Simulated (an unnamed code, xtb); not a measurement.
**Relative energy of two isomers of C4H3ClNP**

Structure a: `ClC1=NC=PC=C1`, a singlet. Structure b: `ClC1=NC=CC=P1`, a singlet. Both are isolated molecules in the gas phase, relaxed with PBE0-D3(BJ)/def2-SVP.

Quicker runs give these differences E(b) − E(a): GFN2-xTB +0.21 kcal/mol; HF/STO-3G −1.46 kcal/mol (at GFN2-xTB geometries); r2SCAN-D4/def2-SVP −0.44 kcal/mol (at GFN2-xTB geometries).

Problem. Estimate which is lower in electronic energy at CCSD(T)/def2-SVP + ΔMP2/def2-TZVPP, and by roughly how much.

Solution. Too close to call at this level: CCSD(T)/def2-SVP + ΔMP2/def2-TZVPP gives E(b) − E(a) = −0.25 kcal/mol.

Level by level:

```json
{"level": "GFN2-xTB", "geometry": "GFN2-xTB", "E(b) − E(a) (kcal/mol)": "+0.21", "departure from the last row (kcal/mol)": "+0.47", "job, with rough time for the two": "optimisation"}
{"level": "HF/STO-3G", "geometry": "GFN2-xTB", "E(b) − E(a) (kcal/mol)": "−1.46", "departure from the last row (kcal/mol)": "−1.21", "job, with rough time for the two": "single point, 1.2 s"}
{"level": "r2SCAN-D4/def2-SVP", "geometry": "GFN2-xTB", "E(b) − E(a) (kcal/mol)": "−0.44", "departure from the last row (kcal/mol)": "−0.19", "job, with rough time for the two": "single point, 8.1 s"}
{"level": "PBE0-D3(BJ)/def2-SVP", "geometry": "PBE0-D3(BJ)/def2-SVP", "E(b) − E(a) (kcal/mol)": "−0.26", "departure from the last row (kcal/mol)": "−0.01", "job, with rough time for the two": "optimisation, 68 s"}
{"level": "HF/def2-SVP", "geometry": "PBE0-D3(BJ)/def2-SVP", "E(b) − E(a) (kcal/mol)": "+0.09", "departure from the last row (kcal/mol)": "+0.34", "job, with rough time for the two": "part of the CCSD(T) run"}
{"level": "MP2/def2-SVP", "geometry": "PBE0-D3(BJ)/def2-SVP", "E(b) − E(a) (kcal/mol)": "+0.14", "departure from the last row (kcal/mol)": "+0.39", "job, with rough time for the two": "part of the CCSD(T) run"}
{"level": "CCSD(T)/def2-SVP", "geometry": "PBE0-D3(BJ)/def2-SVP", "E(b) − E(a) (kcal/mol)": "+0.05", "departure from the last row (kcal/mol)": "+0.31", "job, with rough time for the two": "single point"}
{"level": "CCSD(T)/def2-SVP + ΔMP2/def2-TZVPP", "geometry": "PBE0-D3(BJ)/def2-SVP", "E(b) − E(a) (kcal/mol)": "−0.25", "departure from the last row (kcal/mol)": "", "job, with rough time for the two": "single point, 89 s"}
```

As drawn, both hold the same kinds of bond in the same numbers.

The largest departure from CCSD(T)/def2-SVP + ΔMP2/def2-TZVPP is that of HF/STO-3G, 1.21 kcal/mol. The last row adds to CCSD(T) the change of the MP2 difference between the two basis sets, here −0.31 kcal/mol.

With thermal terms from frequencies at re-optimised GFN2-xTB minima (ideal gas, soft modes damped towards free rotors, one conformer each, 298.15 K, 1 atm): on the last row, ΔE + ΔZPE = −0.15, ΔH = −0.13, ΔG = −0.18 kcal/mol.

The correlated steps freeze 15 core orbitals. Codes used: unnamed code, xtb 6.7.1; the last row on 2 threads of Intel(R) Xeon(R) Processor @ 2.70GHz on a shared host.

Wall times with 10 atoms in the input: unnamed code (10 runs), 0.55 to 36 s each. They ran on 2 threads of Intel Xeon at 2.7 GHz. The times give a sense of scale. The machines were shared with other jobs. The unnamed code was a development build.
